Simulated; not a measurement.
Species: the protactinium ion Pa72+. Configuration: [Ar] 3d1. Method: Dirac Kohn-Sham, BLYP, spin-unpolarised, spherical densities, finite nucleus; open shells fill j = l - 1/2 first; Fermi nuclear charge, rms radius 5.6995 fm; computed with a radial shooting solver on a logarithmic mesh with Libxc functionals.

Unscreened Slater integrals over Kohn-Sham orbitals (eV). Large and small components are both included. Empty in this configuration: 3d5/2.

integral,value
"F0(3d3/2,3d3/2)",195.83
"F2(3d3/2,3d3/2)",100.45
"F0(3d3/2,3p3/2)",176.83
"F2(3d3/2,3p3/2)",82.217
"G1(3d3/2,3p3/2)",81.668
"G3(3d3/2,3p3/2)",55.582
"F0(3d3/2,3p1/2)",188.32
"G1(3d3/2,3p1/2)",101.24
"F0(3d3/2,3s1/2)",180.94
"G2(3d3/2,3s1/2)",70.510
"F0(3d3/2,3d5/2)",192.28
"F2(3d3/2,3d5/2)",99.220
"G2(3d3/2,3d5/2)",96.032
"G4(3d3/2,3d5/2)",62.223
"F0(3p3/2,3p3/2)",166.02
"F2(3p3/2,3p3/2)",81.946
"F0(3p3/2,3p1/2)",174.72
"G2(3p3/2,3p1/2)",80.822
"F0(3p3/2,3s1/2)",168.98
"G1(3p3/2,3s1/2)",108.38
"F0(3p3/2,3d5/2)",174.27
"F2(3p3/2,3d5/2)",82.748
"G1(3p3/2,3d5/2)",84.339
"G3(3p3/2,3d5/2)",57.456
"F0(3p1/2,3p1/2)",185.73
"F0(3p1/2,3s1/2)",178.35
"G1(3p1/2,3s1/2)",108.45
"F0(3p1/2,3d5/2)",185.17
"G3(3p1/2,3d5/2)",65.891
"F0(3s1/2,3s1/2)",172.59
"F0(3s1/2,3d5/2)",178.25
"G2(3s1/2,3d5/2)",72.029
"F0(3d5/2,3d5/2)",189.00
"F2(3d5/2,3d5/2)",98.303
"F4(3d5/2,3d5/2)",63.745

The run behind this took 0.07 s of wall time on one thread (processor not recorded).
